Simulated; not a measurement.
Neutral selenium, 34 electrons, occupied as [Ar] 3d10 4s2 4p3 5s1 (not the ground configuration).

All-electron calculation, scalar-relativistic Kohn-Sham, r2SCAN, spin-polarised, spherical densities, finite nucleus; open shells are filled with parallel spins first; meta-GGA in the generalised Kohn-Sham scheme; Fermi nuclear charge, rms radius 4.14 fm. Program: a radial shooting solver on a logarithmic mesh with Libxc functionals.

Energy parts (eV):
| part | energy |
|---|---|
| total | -66128.588 |
| kinetic | 67481.927 |
| electron-nucleus | -159256.681 |
| Hartree | 28042.624 |
| exchange-correlation | -2396.459 |

Orbitals (lengths in bohr, moments of r in powers of bohr):
orbital  occ.  eigenvalue (eV)      <r>
1s up       1        -12543.83  0.04409
1s down     1        -12543.56  0.04409
2s up       1        -1625.727   0.1957
2s down     1        -1625.689   0.1957
2p up       3        -1428.520   0.1711
2p down     3        -1428.332   0.1711
3s up       1        -224.5536   0.5728
3s down     1        -224.3284   0.5730
3p up       3        -162.1050   0.5890
3p down     3        -161.8356   0.5887
3d up       5         -59.5226   0.6317
3d down     5         -59.1136   0.6272
4s up       1         -23.8425    1.758
4s down     1         -20.0510    1.751
4p up       3         -11.9555    2.124
4p down     0          -8.0149    2.101
5s up       1          -2.2202    5.812
5p up       0          -0.8266    7.684
4d up       0          -0.2483    7.004

The highest occupied level is 5s up at -2.220 eV. The configuration is held as typed, so some empty levels lie below it. Summed over all electrons, <r^2> = 69.50 bohr^2, which gives a Langevin (diamagnetic) susceptibility term of -55 x 10^-6 cm^3/mol. The electron density at the nucleus is 4.025e+04 e/bohr^3 (large components only). The density falls to 0.001 e/bohr^3 at r = 4.62 bohr.

Run time: the calculation behind this took 0.24 s of wall time on one thread (processor not recorded).
